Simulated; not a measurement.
Values are calculated unless marked as measured or tabulated.
Task: The mendelevium ion Md47+, 54 electrons, occupied as [Kr] 4d10 4f8. Code: a radial shooting solver on a logarithmic mesh with Libxc functionals. Model: non-relativistic Kohn-Sham, PBE, spin-polarised, spherical densities, point nucleus; open shells are filled with parallel spins first (spin-orbit coupling, left out, can overturn this in heavy ions); relativity is left out, which matters for an element this heavy. Some entries of the table are withheld. Estimate them.

orbital  occ.  eigenvalue (Ry)  r(max) (bohr)
1s down     1        -9110.385       0.009938
1s up       1        -9110.384       0.009938
2s up       1        -1730.708        0.05362
2s down     1        -1730.634        0.05362
2p up       3        -1684.301        0.04145
2p down     3        -1684.259        0.04145
3s up       1        -554.8483         0.1437
3s down     1        -553.7909         0.1436
3p up       3        -531.9643         0.1344
3p down     3        -531.0113         0.1343
3d up       5        -489.3711         0.1043
3d down     5        -488.6988         0.1042
4s up       1        -239.8228         0.3027
4s down     1        -238.9612         0.3029
4p up       3        -228.9353         0.2977
4p down     3        -228.0562         0.2980
4d up       5        -208.8758            (1)
4d down     5        -207.9269            (2)
4f up       7              (3)         0.2299
4f down     1              (4)         0.2304

Result: 
(1) 4d up r(max) (bohr): 0.2821
(2) 4d down r(max) (bohr): 0.2824
(3) 4f up eigenvalue (Ry): -182.0058
(4) 4f down eigenvalue (Ry): -180.8242

Timing: the run behind this took 0.17 s on one thread (processor not recorded).
